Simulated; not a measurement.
Pb III, 80 electrons, occupied as [Xe] 4f14 5d10 6s1.75 7s0.25 (fractional occupations, a model configuration). Calculated with a radial shooting solver on a logarithmic mesh with Libxc functionals: scalar-relativistic Kohn-Sham, MS2 meta-GGA, spin-unpolarised, spherical densities, finite nucleus; meta-GGA in the generalised Kohn-Sham scheme; Fermi nuclear charge, rms radius 5.5012 fm.

Local quantities along the radius. ELF = 1/(1 + alpha^2) is the electron localisation function; alpha = (tau - tau_W)/tau_unif compares the Pauli kinetic energy density with that of the uniform gas. tau is taken from the large components.

```
   r/bohr * ELF (the largest magnitude, 1, reaches the edge; | marks zero)
0.0007189 |                                                      *
  0.00099 |                                                      *
 0.001374 |                                                      *
 0.001893 |                                                      *
 0.002606 |                                                      *
 0.003618 |                                                      *
 0.004983 |                                                      *
 0.006862 |                                                     *
  0.00945 |                                                   *
  0.01312 |                                          *
  0.01807 |                        *
  0.02488 |                  *
  0.03454 |                               *
  0.04756 |                                        *
  0.06549 |                               *
  0.09019 |                  *
   0.1252 |                                  *
   0.1724 |                                   *
   0.2375 |               *
   0.3296 |                                  *
   0.4539 |                                   *
   0.6251 |                 *
   0.8609 |                              *
    1.195 |                                  *
    1.646 |                       *
    2.266 |                 *
    3.146 |    *
    4.333 *
    5.967 |                        *
    8.217 |                                                     *
    11.41 |                                                      *
```

On this mesh the ELF has minima near r = 0.025, 0.090, 0.24, 0.63, 4.3 bohr, which separate the shells, and maxima near 0.048 (0.74), 0.15 (0.71), 0.39 (0.72), 1.0 (0.67).

Self-consistent cycle (total energy in hartree, residual of the potential): 1: -20852.80208, 2e+01; 2: -20870.51447, 8e+00; 3: -20874.54525, 1e+00; 4: -20874.55904, 8e-01; 5: -20874.62711, 3e-02; 6: -20874.63763, 1e-02; 7: -20874.63773, 5e-03; 8: -20874.63776, 1e-03; 9: -20874.63777, 7e-05; 10: -20874.63777, 5e-05; 11: -20874.63777, 6e-06.

Timing: the run behind this took 0.19 s of wall time on one thread of Arm Neoverse N1. The host was shared, so the time is rough.
